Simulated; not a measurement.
Consider the isomerisation: `CC([SiH3])BF` → `CB(C)[SiH2]F`.

Computed with an electronic-structure code on PBE0-D4/def2-TZVP structures; ΔE is electronic, products minus reactants. CCSD(T)/CBS is the MP2 limit (def2-TZVPP, def2-QZVPP) plus CCSD(T) − MP2 in def2-TZVPP, frozen cores. DFT in def2-TZVPP. HSE06 is defined as in plane-wave codes. One conformer a species, not always the lowest.

Task: Is it downhill or uphill in electronic energy at CCSD(T)/CBS, and by how much? (An estimate is asked.)

Result: Computed: Downhill: ΔE = -13.2 kJ/mol.

Task: What do these levels give: HSE06-D4, BHLYP-D4, PBE, HF/def2-SVP, CCSD/def2-TZVPP, HF/CBS(def2)? (Best estimate.)

Result: Computed: HSE06-D4 -14.6, BHLYP-D4 -14.2, PBE -17.6, HF/def2-SVP 8.2, CCSD/def2-TZVPP -9.6, HF/CBS(def2) -14.2 kJ/mol.

Largest T1 diagnostic among the species: 0.012.

From BLYP to BHLYP (50 % exact exchange), in def2-TZVPP and without D4, ΔE moves by +4.0 kJ/mol. In def2-TZVPP, CCSD(T) changes the Hartree–Fock value by +5.3 kJ/mol (the triples alone add +2.2 kJ/mol) and MP2 changes it by +7.9 kJ/mol. Leaving LDA and LC-ωPBE aside and taking each functional with its dispersion term where it has one, the values, not all of them listed here, spread over 14.3 kJ/mol, from B97M-V to ωB97M-V. LDA lies +8.7 kJ/mol from PBE without D4.

Wall-clock times of runs on species here (13 atoms): LC-wPBE/def2-TZVPP single point (2 runs), 2.2 to 3 s each; CCSD(T)/def2-SVP single point (2 runs), 3.8 to 4.3 s each; MP2/def2-QZVPP single point (2 runs), 19 to 27 s each; PBE0-D4/def2-TZVP vibrational analysis (2 runs), 2.1 to 2.5 min each. They ran on 4 threads of Intel Xeon 6975P-C or Intel Xeon Platinum 8488C. The hosts were shared, and the program was a development build.
